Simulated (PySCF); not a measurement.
SMILES C(C=C)[Si](C)(CC=C)F (C7H13FSi) (GFN2-xTB optimised geometry):

```
22

C     -1.314    -2.498     1.006
C     -0.761    -1.382     1.444
C     -1.404    -0.038     1.384
Si    -0.660     1.051     0.000
C     -1.375     2.806     0.000
F     -1.093     0.355    -1.410
C      1.250     1.051     0.000
C      1.817     1.581     1.272
C      2.374     2.770     1.409
H     -2.303    -2.506     0.577
H     -0.807    -3.446     1.055
H      0.236    -1.402     1.865
H     -2.474    -0.154     1.205
H     -1.284     0.466     2.344
H     -2.458     2.796     0.071
H     -1.112     3.325    -0.917
H     -0.993     3.390     0.831
H      1.608     1.649    -0.839
H      1.597     0.028    -0.156
H      1.728     0.926     2.129
H      2.474     3.446     0.574
H      2.758     3.118     2.352
```

Level of theory: B3LYP/def2-SVP (PySCF 2.14.0).

Task: What are the frontier orbital energies and the dipole moment?

Result: HOMO-2 -8.72 eV, HOMO-1 -7.02 eV, HOMO -6.74 eV, LUMO 0.13 eV, LUMO+1 0.31 eV; dipole moment 1.62 D.

On the same geometry PBE/def2-SVP (PySCF 2.14.0) gives HOMO-2 -7.56 eV, HOMO-1 -6.10 eV, HOMO -5.83 eV, LUMO -0.68 eV, LUMO+1 -0.51 eV; dipole moment 1.51 D.

Meta-Löwdin charges at B3LYP/def2-SVP: C1 -0.24, C2 -0.07, C3 -0.42, Si4 1.16, C5 -0.55, F6 -0.49, C7 -0.42, C8 -0.07, C9 -0.25, H10 0.10, H11 0.10, H12 0.09, H13 0.11, H14 0.11, H15 0.11, H16 0.11, H17 0.12, H18 0.11, H19 0.11, H20 0.09, H21 0.10, H22 0.10.
